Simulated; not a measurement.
Reactions of ClH₅O₂Si₂ (`O[SiH2]O[SiH2]Cl`).

Calculated with an electronic-structure code (gas phase, PBE0-D4/def2-TZVP geometries, no zero-point term in ΔE). CBS: MP2 limit from def2 TZ/QZ plus the TZ coupled-cluster correction, frozen cores. This one scheme is used for every species, atoms too. DFT in def2-TZVPP. B3LYP here is the variant with VWN-RPA as its local correlation; programs differ in this. No spin–orbit coupling; open shells (•) take unrestricted orbitals. Spin–orbit coupling would lower the free atoms: a little for Cl, O, Si. One conformer a species, not always the lowest.

```
                                                                       reaction  HF/CBS(def2) (kcal/mol)  B3LYP-D4 (kcal/mol)  ωB97X-V (kcal/mol)  CCSD(T)/CBS(def2) (kcal/mol)
                       `O[SiH2]O[SiH2]Cl` + SiH₄ → `O[SiH2]O[SiH2][SiH3]` + HCl                     32.7                 27.8                28.1                          28.2
    `O[SiH2]O[SiH2]Cl` + `C#C[SiH](F)Cl` → `F[SiH](Cl)C#C[SiH2]Cl` + `O[SiH2]O`                     24.4                 21.0                21.0                          20.7
                             `O[SiH2]O[SiH2]Cl` + H–F → `O[SiH2]O[SiH2]F` + HCl                    -14.6                -10.4               -10.4                          -9.8
                                 `O[SiH2]O[SiH2]Cl` → Cl• + 5 H• + 2 O• + 2 Si•                    640.3                854.2               864.4                         865.8
`O[SiH2]O[SiH2]Cl` + `S[Si](Cl)(Cl)Cl` → `Cl[SiH2]S[Si](Cl)(Cl)Cl` + `O[SiH2]O`                     21.2                 13.4                13.6                          13.1
                           `O[SiH2]O[SiH2]Cl` + HCl → `Cl[SiH2]O[SiH2]Cl` + H₂O                      2.6                  1.3                 1.2                           0.6
```

Largest T1 diagnostic: 0.012, for `O[SiH2]O[SiH2][SiH3]`.

Wall times of runs on species here (2 to 13 atoms): PBE0-D4/def2-TZVPP single point (13 runs), 0.15 to 4.1 s each on 2 to 4 threads, plus one NVIDIA H100 GPU for 2 of the runs; PBE0-D4/def2-TZVP vibrational analysis (11 runs), 0.8 s to 2.3 min each on 2 to 4 threads, plus one NVIDIA H100 GPU for one of the runs. They ran on various AMD EPYC, Arm Neoverse and Intel Xeon processors (where recorded). Some hosts and some GPUs were shared, so the times are rough. The program was a development build.
